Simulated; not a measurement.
System: BeCl2, charge 1, doublet. BeCl2+ (parent SMILES [Cl][Be][Cl], doublet).
B3LYP-D3(BJ)/def2-TZVP minimum from the program:
```
Be
Cl 1 1.8389
Cl 1 1.8389 2 180.00
```
Charge +1, spin multiplicity 2.

Total energies in def2-SVP, 15 correlated electrons, 11 frozen orbitals. Open shells are spin-unrestricted; no spin-orbit coupling. Correlated methods leave the cores frozen. No relativity. The UHF reference of BeCl2+ (parent SMILES [Cl][Be][Cl], doublet) is spin-contaminated (<S^2> up to 0.08 over the pure value in the sets run). The determinant of BeCl2+ (parent SMILES [Cl][Be][Cl], doublet) is a saddle point of the SCF energy; a lower one exists, which strains HF and MP2. The spin of BeCl2+ (parent SMILES [Cl][Be][Cl], doublet) was assumed. The determinant with the lower HF energy (-933.05564 Eh) gives the higher CCSD energy (-933.35422 Eh), so the order of the two turns round with correlation.

| method | program | energy (Eh) | minus CCSDTQ (mEh) |
|---|---|---|---|
| HF | unnamed code | -933.04431 | 322.41 |
| MP2 | unnamed code | -933.32412 | 42.59 |
| CCSD | unnamed code | -933.35563 | 11.09 |
| CCSD(T) | unnamed code | -933.36438 | 2.33 |
| CCSDT(Q) | unnamed code | -933.36679 | -0.08 |
| CCSDTQ | unnamed code | -933.36672 | 0.00 |

Rough core times of the program's runs on a shared machine: CCSD(T) 20 s, CCSDT(Q) 4 min, CCSDTQ 90 min.
